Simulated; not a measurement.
Results of a calculation; reference values are marked as such.
Bk3+, configuration [Xe] 4f14 5d10 5f8 6s1.75 6p6 6f0.25 (fractional occupations, a model configuration). Code: a radial shooting solver on a logarithmic mesh with Libxc functionals. Model: Dirac Kohn-Sham, exchange-only B88, spin-unpolarised, spherical densities, finite nucleus; open shells fill j = l - 1/2 first; Fermi nuclear charge, rms radius 5.82 fm (estimated from 0.836 A^(1/3) + 0.57 fm).

Unscreened Slater integrals over Kohn-Sham orbitals (cm^-1). Large and small components are both included. Empty in this configuration: 6d3/2.

integral,value
"F0(6f5/2,6f5/2)",39439
"F2(6f5/2,6f5/2)",21558
"F4(6f5/2,6f5/2)",14427
"F0(6f5/2,5f7/2)",50710
"F2(6f5/2,5f7/2)",6874.8
"F4(6f5/2,5f7/2)",2566.5
"G2(6f5/2,5f7/2)",1952.8
"G4(6f5/2,5f7/2)",1499.5
"G6(6f5/2,5f7/2)",1165.0
"F0(6f5/2,5f5/2)",50779
"F2(6f5/2,5f5/2)",6666.3
"F4(6f5/2,5f5/2)",2477.2
"G0(6f5/2,5f5/2)",1799.5
"G2(6f5/2,5f5/2)",1932.2
"G4(6f5/2,5f5/2)",1476.0
"F0(6f5/2,6p3/2)",49640
"F2(6f5/2,6p3/2)",10364
"G2(6f5/2,6p3/2)",2066.0
"G4(6f5/2,6p3/2)",1595.7
"F0(6f5/2,6d3/2)",48412
"F2(6f5/2,6d3/2)",15699
"G1(6f5/2,6d3/2)",10496
"G3(6f5/2,6d3/2)",6729.8
"F0(5f7/2,5f7/2)",169900
"F2(5f7/2,5f7/2)",84017
"F4(5f7/2,5f7/2)",54689
"F6(5f7/2,5f7/2)",40086
"F0(5f7/2,5f5/2)",172140
"F2(5f7/2,5f5/2)",85178
"F4(5f7/2,5f5/2)",55477
"G2(5f7/2,5f5/2)",85056
"G4(5f7/2,5f5/2)",55412
"G6(5f7/2,5f5/2)",40633
"F0(5f7/2,6p3/2)",132850
"F2(5f7/2,6p3/2)",57916
"G2(5f7/2,6p3/2)",37103
"G4(5f7/2,6p3/2)",27542
"F0(5f7/2,6d3/2)",103790
"F2(5f7/2,6d3/2)",35774
"G3(5f7/2,6d3/2)",15917
"G5(5f7/2,6d3/2)",12012
"F0(5f5/2,5f5/2)",174470
"F2(5f5/2,5f5/2)",86450
"F4(5f5/2,5f5/2)",56355
"F0(5f5/2,6p3/2)",133790
"F2(5f5/2,6p3/2)",57384
"G2(5f5/2,6p3/2)",35572
"G4(5f5/2,6p3/2)",26586
"F0(5f5/2,6d3/2)",104220
"F2(5f5/2,6d3/2)",35035
"G1(5f5/2,6d3/2)",19651
"G3(5f5/2,6d3/2)",14997
"F0(6p3/2,6p3/2)",117040
"F2(6p3/2,6p3/2)",64207
"F0(6p3/2,6d3/2)",96812
"F2(6p3/2,6d3/2)",48448
"G1(6p3/2,6d3/2)",56335
"G3(6p3/2,6d3/2)",35300
"F0(6d3/2,6d3/2)",85249
"F2(6d3/2,6d3/2)",45850

The run behind this took 0.32 s (wall time) on one thread (processor not recorded).
